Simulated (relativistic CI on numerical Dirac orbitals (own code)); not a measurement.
**Lr14+: computed level list**

Method of calculation: Dirac-Coulomb-Breit CI, KLI orbitals optimised for each configuration, model QED, unscaled Slater integrals (own radial code, finite nucleus).

Configuration list (outside the closed core [Xe] 4f14): 5d10 5f8 6s2 6p, 5d10 5f9 6s2, 5d10 5f8 6s2 6d, 5d10 5f10 6p, 5d10 5f10 6s, 5d10 5f8 6s2 7s, 5d10 5f9 6s 7s, 5d10 5f8 6s2 7p, 5d9 5f10 6s2. The list is cut by size and lacks configurations that can hold low levels.

```csv
No.,Configuration,Term,J,E (cm⁻¹),%,Landé g
1,5f8(7F) 6p,8D°,11/2,0.0,26,1.461
2,5f8(7F) 6p,6G°,13/2,8341.2,39,1.356
3,5d10 5f8 6s2 6p,6D°,7/2,8393.4,17,1.458
4,5f8(7F) 6p,8F°,9/2,10153.3,29,1.469
5,5f8(5D) 6p,4F°,9/2,15492.4,25,1.343
6,5f8(7F) 6p,8G°,5/2,17169.6,27,1.404
7,5f8(7F) 6p,8G°,3/2,18130.3,24,1.348
8,5f8(7F) 6p,6G°,11/2,22546.8,20,1.278
9,5f8(7F) 6p,8G°,1/2,23044.9,44,-0.541
10,5f8(5D) 6p,6F°,5/2,25434.4,16,1.399
11,5f8(7F) 6p,8G°,7/2,25779.1,24,1.266
12,5f8(7F) 6p,6F°,3/2,30493.6,22,1.328
13,5f8(7F) 6p,6D°,1/2,32097.0,39,2.929
14,5f8(7F) 6p,8D°,11/2,32815.6,16,1.223
15,5f8(7F) 6p,8F°,7/2,33018.4,22,1.499
16,5f8(3K) 6p,4L°,13/2,33857.6,13,1.055
17,5d10 5f8 6s2 6p,4H°,9/2,39036.2,12,1.046
18,5d10 5f8 6s2 6p,4K°,15/2,41811.5,14,1.073
19,5f8(5G) 6p,6H°,7/2,42125.0,14,1.085
20,5f8(5L) 6p,6K°,19/2,42321.7,23,1.143
21,5f8(5L) 6p,4M°,21/2,43257.4,38,1.120
22,5f8(5H) 6p,6I°,11/2,43962.6,14,1.049
23,5f8(7F) 6p,8F°,3/2,44481.5,19,1.560
24,5f8(5L) 6p,6L°,17/2,44793.7,20,1.095
25,5f8(3I) 6p,4H°,13/2,44975.3,16,1.136
26,5f8(5D) 6p,4F°,9/2,45430.9,21,1.226
27,5f8(5G) 6p,6G°,9/2,47080.0,17,1.198
28,5f8(5G) 6p,6H°,5/2,47294.0,29,0.721
29,5f8(3G) 6p,4H°,7/2,48077.3,19,0.930
30,5f8(5L) 6p,6M°,13/2,49220.9,12,1.025
31,5f8(5G) 6p,6H°,5/2,50292.2,15,1.007
32,5d10 5f8 6s2 6p,4K°,11/2,51710.9,13,1.085
33,5f8(5H) 6p,4I°,15/2,51791.7,26,1.144
34,5f8(5D) 6p,6D°,5/2,53463.4,25,1.402
35,5f8(5F) 6p,6F°,7/2,53597.9,20,1.238
36,5f8(5F) 6p,4G°,11/2,54048.4,15,1.157
37,5f8(5L) 6p,4L°,19/2,54457.2,28,1.113
38,5f8(7F) 6p,6F°,9/2,54642.8,15,1.256
39,5d10 5f8 6s2 6p,4K°,15/2,55103.7,15,1.075
40,5f8(5H) 6p,4G°,5/2,55380.4,19,0.915
41,5f8(5I) 6p,4K°,17/2,55466.2,25,1.135
42,5f8(3I) 6p,4H°,13/2,55819.9,20,1.097
43,5f8(5P) 6p,6D°,3/2,55918.7,25,1.699
44,5f8(1S) 6p,2P°,1/2,56699.3,40,0.300
45,5d10 5f8 6s2 6p,4H°,11/2,57076.9,18,1.116
46,5f8(5G) 6p,4F°,3/2,58287.3,39,0.503
47,5f8(5G) 6p,6H°,9/2,59329.1,16,1.126
48,5f8(5I) 6p,4I°,15/2,60820.4,24,1.110
49,5f8(3H) 6p,4I°,9/2,61038.0,27,0.890
50,5f8(3L) 6p,4K°,17/2,61368.5,19,1.099
51,5f8(3K) 6p,4I°,13/2,62141.4,18,1.107
52,5d10 5f8 6s2 6p,4G°,11/2,62598.4,15,1.145
53,5f8(5D) 6p,6D°,5/2,63022.2,28,1.600
54,5f8(3G) 6p,4F°,9/2,63203.6,16,1.032
55,5d10 5f8 6s2 6p,4I°,13/2,63486.6,12,1.102
56,5f8(5F) 6p,6G°,3/2,64117.0,28,0.774
57,5d10 5f8 6s2 6p,2M°,19/2,64155.5,16,1.080
58,5d10 5f8 6s2 6p,4H°,7/2,64471.0,18,0.924
59,5f8(3I) 6p,4K°,11/2,65879.5,14,1.024
60,5d10 5f8 6s2 6p,4G°,9/2,66173.1,14,1.075
61,5f8(5H) 6p,6I°,7/2,66210.1,21,0.896
62,5f8(5G) 6p,4H°,13/2,66374.9,17,1.118
63,5f8(3O) 6p,4Q°,21/2,66413.4,22,1.009
64,5f8(3F) 6p,4G°,5/2,67130.1,17,0.987
65,5f8(3P) 6p,4D°,1/2,67668.4,34,0.852
66,5f8(5K) 6p,4L°,17/2,68069.9,22,1.078
67,5f8(5D) 6p,6F°,7/2,68123.6,18,1.235
68,5f8(3K) 6p,4I°,15/2,68178.5,20,1.113
69,5f8(3H) 6p,4G°,11/2,68286.3,16,1.072
70,5d10 5f8 6s2 6p,4K°,15/2,68502.7,16,1.118
```

Energies count from the lowest computed level; ° marks odd parity. Percentages are summed over parent terms; the parents shown are those of the largest component, closed shells are left out there.

The mean weight of the leading LS term, summed over parents, in these 70 levels is 21 %, and that of the leading jj configuration (from the same eigenvectors) 56 %, so jj coupling describes them better and the LS labels are nominal.

At this charge energies of transitions that change n are usually good to better than 1 %, and those within a shell (Δn = 0) to a few per cent. Terms inside the open d or f shell come out 10 to 20 % too wide with unscaled integrals. Levels and lines within the n = 5 or 6 shells can be off by up to 10 % or somewhat more, and those that change n by about 2 %, since core polarisation is missing.

LS names give the leading component of a level, which can be under half, so a name can repeat, a term be missing and a line seem to break the LS rules.

The run behind this took 21 s (wall time) on one thread (processor not recorded).
